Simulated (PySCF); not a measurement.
Computed properties of Al2(mu-H)2(Cl)4 (Al2Cl4H2), SMILES [Cl][AlH][Cl].[Cl][AlH][Cl] (of the two monomers; the molecule is their bridged dimer), neutral, multiplicity 1

Al2(mu-H)2(Cl)4 (Al₂Cl₄H₂), SMILES [Cl][AlH][Cl].[Cl][AlH][Cl] (of the two monomers; the molecule is their bridged dimer), neutral, multiplicity 1. Geometry optimised at B3LYP-D3(BJ)/def2-SVP. The isomer is the one that the SMILES or the coordinates give; other isomers of the formula were not compared. The values are those of a single conformer. All values are computed for the isolated molecule unless a solvent is named; none is compared with measurement here.

**Structure.** The optimised structure has D2h symmetry. All 18 harmonic modes at B3LYP-D3(BJ)/def2-SVP (PySCF) are real, so it is a minimum.

**Vibrations.** The strongest infrared lines (harmonic, unscaled, degenerate partners summed) lie at 1513 cm⁻¹ (1323 km/mol, H 97 %), 880 cm⁻¹ (348 km/mol, H 92 %), 1366 cm⁻¹ (246 km/mol, H 95 %). The softest mode is at 43 cm⁻¹ and the zero-point energy is 15.3 kcal/mol.

**Electronic structure.** CAM-B3LYP/def2-TZVP (PySCF) places the frontier levels at -10.84 and -0.73 eV, a gap of 10.11 eV, and gives a dipole moment of 0.00 D and a mean polarisability of 93.1 bohr³. PBE/def2-TZVP (PySCF) at the same geometry gives -8.10 and -2.63 eV, so its gap is 4.64 eV narrower. An orbital gap is neither the optical nor the fundamental gap.

**Excitations.** TDA-CAM-B3LYP/def2-SVPD (PySCF) has S1 at 6.76 eV (183 nm, f = 0.000, dark); the most intense of the 10 singlets computed lies at 7.39 eV (f = 0.17). T1 (TDA) is at 6.34 eV, 0.42 eV under S1. TDA-PBE/def2-SVPD (PySCF) puts S1 at 5.52 eV. No vertical singlet excitation falls in the visible range (under 3.1 eV).

**NMR.** GIAO shifts at PBE0/pcSseg-1 (PySCF) (non-relativistic, atoms alike by connectivity averaged): ¹H at 4.7 ppm against TMS. Without spin–orbit terms, shifts of atoms bonded to Cl or Br come out too high.
